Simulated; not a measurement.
Values are calculated unless marked as measured or tabulated.
Removal energies from the scandium ion Sc10+, [Ne] 3s1, by Delta-SCF beside the eigenvalue of the level emptied. Level of theory: Dirac Kohn-Sham, BLYP, spin-unpolarised, spherical densities, finite nucleus; Fermi nuclear charge, rms radius of each element as measured or else 0.836 A^(1/3) + 0.57 fm (a radial shooting solver on a logarithmic mesh with Libxc functionals). Sub-shells are occupied by j as written (lower j first in brackets).

removed from,final configuration,Delta-SCF (eV),-eigenvalue (eV)
3s1/2,[Ne],250.46,238.48
2p3/2,"[He] 2s2 2p(1/2: 2, 3/2: 3) 3s1",653.23,617.50
2p1/2,"[He] 2s2 2p(1/2: 1, 3/2: 4) 3s1",658.29,622.29
2s1/2,[He] 2s1 2p6 3s1,734.83,702.82

Run times: 5 timed runs behind this took 0.06 to 0.08 s of wall time each (median 0.07 s), on one thread (processor not recorded).
